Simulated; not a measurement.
## (NH2SiO1.5)8 cube (charge 0, multiplicity 1)

These are PBE-D3(BJ)/def2-SVP values and carry that method's errors.

```json
{
  "HOMO": "-5.53 eV",
  "dipole_moment": "2.89 D",
  "LUMO": "-0.06 eV",
  "HOMO–LUMO gap": "5.47 eV",
  "vertical ionisation energy (Delta-SCF)": "7.17 eV",
  "total_energy": "-3663.4440 Ha"
}
```

```xyz
44

Si     2.1754     0.0190     1.6461
Si    -0.0410     2.2652     1.5945
Si    -2.2312    -0.0319     1.5571
Si    -0.0046    -2.2700     1.5570
Si     2.2859     0.0044    -1.5344
Si     0.1236     2.2813    -1.5497
Si    -2.1391     0.0590    -1.5985
Si     0.0719    -2.2278    -1.5916
O      1.4014     1.4747     1.8131
O      1.1430    -1.2085     2.1035
O      2.6064    -0.2745     0.0735
O     -1.2517     1.2127     2.0434
O     -0.2337     2.7177     0.0112
O     -1.4864    -1.5092     1.6599
O     -2.6531     0.2450    -0.0337
O      0.2494    -2.7249    -0.0184
O      1.5810     1.5017    -1.6617
O      1.2855    -1.2039    -2.0719
O     -1.0690     1.2371    -2.0623
O     -1.3784    -1.4200    -1.7258
N      3.5937     0.1122     2.6073
H      4.1618    -0.7307     2.7156
H      3.5125     0.6099     3.4963
N     -0.0497     3.7102     2.5172
H     -0.2135     3.6605     3.5243
H     -0.5284     4.5129     2.1051
N     -3.5800    -0.0820     2.6218
H     -4.1560    -0.9263     2.5907
H     -4.1730     0.7498     2.6703
N      0.0973    -3.7030     2.4978
H     -0.3900    -4.5281     2.1419
H     -0.0323    -3.6187     3.5085
N      3.6698     0.0013    -2.5498
H      4.1444    -0.8957    -2.6777
H      4.3555     0.7462    -2.4038
N      0.2492     3.7141    -2.4846
H     -0.5540     4.3461    -2.5046
H      0.6589     3.6242    -3.4169
N     -3.5238     0.2121    -2.6068
H     -4.3151    -0.4056    -2.4113
H     -3.3584     0.2654    -3.6147
N      0.1848    -3.6294    -2.5781
H      0.2555    -3.4846    -3.5878
H     -0.4446    -4.4081    -2.3722
```
